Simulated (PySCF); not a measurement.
# A survey of $^{31}$P NMR shifts

Method: NMR shieldings at PBE0/pcSseg-1/GIAO, geometry from GFN2-xTB, in PySCF 2.14.0 with density-fitted response routines (equivalent nuclei averaged, one computed conformer, isolated molecule, non-relativistic).

Shieldings were converted by a linear fit to measured shifts: $^{31}$P: δ = 270.09 − 0.828σ (rms 18.1 ppm, 64 shifts vs H3PO4, solution or neat liquid). A few per cent of atoms miss by over 2 rms, more outside the fitted compound classes.

**Question.** Give the $^{31}$P shifts of `NP1CCC(=O)CC1`, `C#Cc1pcpcc1C(=O)OC`, `C=[P@@](P)(CC)C(C)C`, `CC[P@@H](=O)CCC#N`.

**Answer.** 
```tsv
compound	environment	δ (ppm)
NP1CCC(=O)CC1	phosphorus bonded to 2 C, N, in a 6-membered ring	-5.3
[CH:1]#[C:2][c:3]1[p:4][cH:5][p:6][cH:7][c:8]1[C:9](=[O:10])[O:11][CH3:12]	P4: phosphorus bonded to 2 C, in a 6-membered ring	248.3
[CH:1]#[C:2][c:3]1[p:4][cH:5][p:6][cH:7][c:8]1[C:9](=[O:10])[O:11][CH3:12]	P6: phosphorus bonded to 2 C, in a 6-membered ring	221.4
[CH2:1]=[P@@:2]([PH2:3])([CH2:4][CH3:5])[CH:6]([CH3:7])[CH3:8]	P2: phosphorus bonded to 3 C, P	25.9
[CH2:1]=[P@@:2]([PH2:3])([CH2:4][CH3:5])[CH:6]([CH3:7])[CH3:8]	P3: phosphorus bonded to P, 2 H	-113.8
CC[P@@H](=O)CCC#N	phosphorus bonded to 2 C, O, H	8.6
```

**Question.** Order these by $^{31}$P shift, lowest first.
A. [SiH3][Si@H]([SiH2]P)C1CC1
B. Cc1ccncp1
C. NP1CCC(=O)CC1

**Answer.** A (-246.4 ppm, phosphorus bonded to Si, 2 H), C (-5.3 ppm, phosphorus bonded to 2 C, N, in a 6-membered ring), B (182.5 ppm, phosphorus bonded to 2 C, in a 6-membered ring).

Cost: 7 timed runs behind this (PBE0/pcSseg-1 NMR shielding; inputs of 13 to 24 atoms) took 29 s to 3.2 min of wall time each (median 74 s), on one thread of Arm Neoverse N1 or Arm Neoverse V2 (where recorded). Some hosts were shared, so the times are rough.
